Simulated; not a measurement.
Program: an electronic-structure code. Geometries: PBE0-D4/def2-TZVP. ΔE: electronic, gas phase. CCSD(T)/CBS is the MP2 limit (def2-TZVPP, def2-QZVPP) plus CCSD(T) − MP2 in def2-TZVPP, frozen cores. This one scheme is used for every species, atoms too. Functionals use def2-TZVPP. B3LYP here is the variant with VWN-RPA as its local correlation; programs differ in this. Open shells (•) are unrestricted, without spin–orbit coupling. Spin–orbit coupling would lower the free atoms: a little for C, O, Si.

`C1=NCO[SiH2]1` → 2 C• + 5 H• + N• + O• + Si•  (atomization)

CCSD(T)/CBS gives +3945.9 kJ/mol.

Question: Another level gave +3964.1 kJ/mol. Which?
A. B3LYP/def2-TZVPP
B. CCSD/def2-TZVPP
C. ωB97M-V/def2-TZVPP
D. B2PLYP/def2-TZVPP

Answer: C. ωB97M-V 3964.1, B2PLYP 3907.4, CCSD/def2-TZVPP 3754.2, B3LYP 3915.0 kJ/mol.

Largest T1 diagnostic among the species: 0.014.

From PBE to PBE0 (25 % exact exchange), in def2-TZVPP and without D4, ΔE moves by −95.5 kJ/mol: exact exchange takes away binding that semilocal exchange gives to molecules. The D4 term adds +34.9 kJ/mol with B3LYP and +17.9 kJ/mol with PBE0; it sums over pairs of atoms, weighted by their polarisabilities, and B3LYP, whose exchange is more repulsive, gets the larger term.

For atomizations the MP2-based limit and the directly extrapolated one differ by several kJ/mol either way, and by 10 to 25 for some Ge, Se and Sn compounds, so smaller differences from it don't rank the levels.

Wall times of runs on species here (10 atoms): PBE0-D4/def2-TZVPP single point, 1.8 s; wB97M-V/def2-TZVPP single point, 7.5 s; PBE0-D4/def2-TZVP relaxation, 15 s; MP2/def2-QZVPP single point, 16 s; CCSD(T)/def2-TZVPP single point, 73 s. They ran on 4 threads of Arm Neoverse V2. The hosts were shared, so the times are rough. The program was a development build.
